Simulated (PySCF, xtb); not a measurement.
C₂H₄BFO₂, SMILES O[C@@H]1COB1F.

GFN2-xTB in xtb at its own geometry gives an orbital gap of 5.26 eV and a dipole moment of 1.64 D.

Geometry optimised at PBE0-D3(BJ)/def2-SVP. The structure was generated by enumeration; whether it is a known compound was not checked. One conformer was computed; it need not be the lowest.

Question: What does PBE/def2-TZVP (PySCF) give? (Estimate from the structure and the level; the computed values follow.)

Answer: gap 5.14 eV (levels -6.38 and -1.24 eV), dipole 1.11 D.
